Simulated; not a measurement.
Basis sets compared for Ni(1,3-C5H3Me2)2 (C14H18Ni). The state is a triplet with charge 0. Geometry PBE-D4/def2-SVP. The program on 2 threads of AMD EPYC 7R13 on a shared host and a share (18 GiB) of an NVIDIA H100 80GB HBM3; times are rough, and most runs start from earlier orbitals.

```xyz
33

C     0.533    2.904   -0.994
C     1.077    1.509   -0.921
C     0.861    0.455   -1.875
C     1.591   -0.713   -1.464
C     1.663   -2.022   -2.191
C     2.262   -0.377   -0.238
C     1.947    0.981    0.095
C    -2.946    0.906   -0.458
C    -2.042    0.015    0.341
C    -1.373    0.354    1.567
C    -0.639   -0.790    2.037
C     0.172   -0.874    3.295
C    -0.855   -1.846    1.086
C    -1.712   -1.353    0.047
Ni    0.117   -0.185    0.070
H     0.380    3.334    0.017
H     1.226    3.581   -1.539
H    -0.440    2.934   -1.526
H     0.230    0.528   -2.772
H     2.487   -2.028   -2.939
H     1.846   -2.863   -1.494
H     0.723   -2.233   -2.739
H     2.897   -1.055    0.347
H     2.300    1.529    0.978
H    -2.910    0.658   -1.539
H    -4.004    0.806   -0.132
H    -2.669    1.973   -0.346
H    -1.409    1.334    2.062
H    -0.453   -1.181    4.162
H     0.991   -1.615    3.201
H     0.628    0.104    3.549
H    -0.422   -2.853    1.143
H    -2.055   -1.918   -0.830
```

Single mean-field runs in def2-TZVP are fitted with def2-universal-jkfit.

Binding counts from free atoms (C triplet, Ni triplet, H doublet) in the same basis, without a counterpoise term.

```tsv
level	functions	energy (Eh)	HOMO (eV)	LUMO (eV)	binding per atom (eV)	wall time
PBE-D4/def2-SVP	317	-2051.1876	-3.34	-2.23	4.87	7 s
PBE0-D4/def2-SVP	317	-2051.2505	-4.81	-0.73	4.77	9 s
```

Question: Estimate the rows for PBE-D4/def2-TZVP (with forces), PBE0-D4/def2-TZVP.

Answer: 
```
                         level  functions  energy (Eh)  HOMO (eV)  LUMO (eV)  binding per atom (eV)  wall time
PBE-D4/def2-TZVP (with forces)        587   -2051.9659      -3.42      -2.35                   4.77      8.5 s
             PBE0-D4/def2-TZVP        587   -2052.0137      -4.82      -0.79                   4.68      6.5 s
```
